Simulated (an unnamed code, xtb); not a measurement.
One start relaxed at several levels (xtb for GFN2-xTB, else the unnamed code in def2-TZVP; no orbitals frozen; the unnamed code runs restricted): H2Li2, start arrangement: tetrahedron, atoms in the order Li-H-Li-H.

```xyz
4

Li     0.3086     0.6541     0.6885
H     -0.1530     0.4801    -0.8704
Li    -0.8583    -0.4255     0.3061
H      0.7026    -0.7087    -0.1244
```
Charge 0, spin multiplicity 1.

Bonds are judged by distance (1.2 times the sum of covalent radii, 1.32 for bridging hydrogen, 1.5 where pieces are held stiffly; atoms across a flat four-ring of two O, N, S or halogen bridges, and doubly bridged s-block atoms, are not joined).

```csv
level,first stationary point,lowering from it (kcal/mol),final structure,point group,Li–H bonds (Å),lowest mode (cm⁻¹),"rough cost (core-s, shared machine)"
GFN2-xTB,minimum,0.0,"network as at the start; planar, 4 bonds (2 H with 2 neighbours, 2 Li with 2 neighbours)",D2h,1.685,360,-
HF,minimum,0.0,"network as at the start; planar, 4 bonds (2 H with 2 neighbours, 2 Li with 2 neighbours)",D2h,1.757,524,3
MP2,minimum,0.0,"network as at the start; planar, 4 bonds (2 H with 2 neighbours, 2 Li with 2 neighbours)",D2h,1.731,536,4
CCSD(T),minimum,0.0,"network as at the start; planar, 4 bonds (2 H with 2 neighbours, 2 Li with 2 neighbours)",D2h,1.729,536,20
```
